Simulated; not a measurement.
Rf I, configuration [Rn] 5f14 6d2 7s2 (the NIST ground configuration). All-electron calculation, scalar-relativistic Kohn-Sham, PBEsol, spin-unpolarised, spherical densities, finite nucleus; Fermi nuclear charge, rms radius 5.95 fm (estimated from 0.836 A^(1/3) + 0.57 fm); hard spherical wall at 3.5 bohr. Program: a radial shooting solver on a logarithmic mesh with Libxc functionals.

Normalised radial functions P(r) = r R(r), r in bohr:

```
   r/bohr * 7s (the largest magnitude, 0.902, reaches the edge; | marks zero)
 0.001128                             | *
 0.001724                             | *
 0.002634                             | *
 0.004025                             |  *
 0.006101                             | *
 0.009323                             |*
  0.01425                            *|
  0.02177                          *  |
  0.03327                          *  |
  0.05083                             *
  0.07767                             |    *
   0.1187                             | *
   0.1814                       *     |
   0.2771                            *|
   0.4201                             |         *
    0.642                         *   |
   0.9809              *              |
    1.499                             |       *
     2.29                             |                          *
      3.5                             *
```

7s: eigenvalue 12.976 eV, 6 radial nodes at r = 0.0121, 0.0514, 0.133, 0.288, 0.596, 1.34 bohr, <r> = 2.17 bohr, 90 % of the charge inside 2.85 bohr.

Cost: the run behind this took 0.15 s of wall time on one thread (processor not recorded).
